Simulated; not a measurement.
Results of a calculation; reference values are marked as such.
Rh4+, configuration [Kr] 4d5. Code: a radial shooting solver on a logarithmic mesh with Libxc functionals. Model: non-relativistic Kohn-Sham, HCTH/407, spin-polarised, spherical densities, point nucleus; open shells are filled with parallel spins first (spin-orbit coupling, left out, can overturn this in heavy ions); relativity is left out, which matters for an element this heavy.

Unscreened Slater integrals over Kohn-Sham orbitals (eV). They are taken over the spin-up orbitals. Empty in this configuration: 5s.

F0(4d,4d): 19.257
F2(4d,4d): 9.8634
F4(4d,4d): 6.5385
F0(4d,4p): 20.903
F2(4d,4p): 10.635
G1(4d,4p): 13.470
G3(4d,4p): 8.3230
F0(4d,4s): 21.428
G2(4d,4s): 10.161
F0(4d,3d): 25.681
F2(4d,3d): 5.1794
F4(4d,3d): 2.2979
G0(4d,3d): 1.6626
G2(4d,3d): 1.9138
G4(4d,3d): 1.4528
F0(4d,5s): 12.550
G2(4d,5s): 1.8859
F0(4p,4p): 23.085
F2(4p,4p): 12.209
F0(4p,4s): 23.808
G1(4p,4s): 16.319
F0(4p,3d): 29.837
F2(4p,3d): 6.9978
G1(4p,3d): 2.2248
G3(4p,3d): 2.1632
F0(4p,5s): 12.926
G1(4p,5s): 1.0589
F0(4s,4s): 24.613
F0(4s,3d): 31.423
G2(4s,3d): 2.4543
F0(4s,5s): 13.041
G0(4s,5s): 0.73231
F0(3d,3d): 67.110
F2(3d,3d): 33.354
F4(3d,3d): 21.258
F0(3d,5s): 14.179
G2(3d,5s): 0.41300
F0(5s,5s): 10.436

Derived for the open shells (J is the average intra-shell exchange parameter used in DFT+U). 4d: Racah B = F2/49 - 5 F4/441 = 0.1272 eV, C = 35 F4/441 = 0.5189 eV, C/B = 4.08, F4/F2 = 0.663, J = (F2 + F4)/14 = 1.172 eV.

Timing: the calculation behind this needed 0.27 s (wall time) on one thread (processor not recorded).
